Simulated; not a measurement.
Ra+, configuration [Hg] 6p4 7s1 7p2 (not the ground configuration).

Calculated with a radial shooting solver on a logarithmic mesh with Libxc functionals: scalar-relativistic Kohn-Sham, BLYP, spin-polarised, spherical densities, finite nucleus; open shells are filled with parallel spins first (spin-orbit coupling, left out, can overturn this in heavy ions); Fermi nuclear charge, rms radius 5.7211 fm.

Energy parts (hartree):
total: -24962.5042
kinetic: 28828.4934
electron-nucleus: -62703.4907
Hartree: 9349.2034
exchange-correlation: -436.7103

Orbitals (lengths in bohr, moments of r in powers of bohr):
orbital	occ.	eigenvalue (hartree)	<1/r>	<r>
1s up	1	-3827.290	113.5	0.01457
1s down	1	-3827.287	113.5	0.01457
2s up	1	-703.9605	26.72	0.06121
2s down	1	-703.9588	26.72	0.06121
2p up	3	-593.5994	22.83	0.05639
2p down	3	-593.5969	22.83	0.05639
3s up	1	-175.0774	9.882	0.1579
3s down	1	-175.0753	9.882	0.1579
3p up	3	-144.0568	8.774	0.1611
3p down	3	-144.0545	8.774	0.1611
3d up	5	-115.1992	8.181	0.1463
3d down	5	-115.1970	8.181	0.1463
4s up	1	-43.39558	4.293	0.3440
4s down	1	-43.39210	4.293	0.3440
4p up	3	-33.24038	3.815	0.3687
4p down	3	-33.23672	3.815	0.3687
4d up	5	-22.36855	3.443	0.3843
4d down	5	-22.36450	3.443	0.3842
4f up	7	-10.61708	3.087	0.3877
4f down	7	-10.61276	3.087	0.3876
5s up	1	-9.49935	1.893	0.7314
5s down	1	-9.49029	1.893	0.7314
5p up	3	-6.46203	1.635	0.8251
5p down	3	-6.45283	1.636	0.8246
5d up	5	-3.13589	1.324	0.9939
5d down	5	-3.12059	1.328	0.9903
6s up	1	-1.84417	0.7978	1.635
6s down	1	-1.78943	0.8017	1.632
6p up	3	-1.12242	0.6500	1.977
6p down	1	-1.06474	0.6483	1.983
6d up	0	-0.41960	0.4340	2.930
6d down	0	-0.36841	0.4346	2.910
7s up	1	-0.42529	0.3353	3.763
7s down	0	-0.37157	0.3426	3.718
7p up	2	-0.26807	0.2687	4.672

The highest occupied level is 7p up at -7.295 eV. The configuration is held as typed, so some empty levels lie below it. The electron density at the nucleus is 4.85e+06 e/bohr^3 (large components only).

Time and hardware: the run behind this took 0.49 s of wall time on one thread (processor not recorded).
